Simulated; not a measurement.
Isoelectronic series with 71 electrons, all held in the configuration [Xe] 4f14 5d1 6s2, which need not be the ground one along the series. Method: Dirac Kohn-Sham, PBE, spin-unpolarised, spherical densities, finite nucleus; open shells fill j = l - 1/2 first; Fermi nuclear charge, rms radius of each element as measured or else 0.836 A^(1/3) + 0.57 fm; computed with a radial shooting solver on a logarithmic mesh with Libxc functionals. Total energies (hartree) and orbital eigenvalues (hartree) (* marks an orbital that is empty in some or all of the ions):

| ion | E (hartree) | 5d5/2* | 5d3/2 | 6s1/2 | 4f7/2 | 4f5/2 |
|---|---|---|---|---|---|---|
| Lu | -14579.2060 | -0.05714 | -0.06861 | -0.16934 | -0.32226 | -0.37820 |
| Au8+ | -19025.0975 | -4.65235 | -4.75478 | -3.69722 | -8.04509 | -8.18717 |
| Fr16+ | -24229.1415 | -12.51810 | -12.78174 | -9.75091 | -20.72054 | -21.00844 |
| Am24+ | -30269.7994 | -23.18431 | -23.70946 | -18.13729 | -37.63866 | -38.15403 |
| Lr32+ | -37263.5963 | -36.54142 | -37.46182 | -28.94349 | -58.59319 | -59.44248 |
| Rg40+ | -45380.6999 | -52.54451 | -54.03316 | -42.37517 | -83.47333 | -84.79060 |

5d5/2 drops below 6s1/2 between Lu and Au8+. 5d3/2 drops below 6s1/2 between Lu and Au8+.

Cost: 6 timed runs behind this needed 0.13 to 0.19 s of wall time each (median 0.14 s), on one thread (processor not recorded).
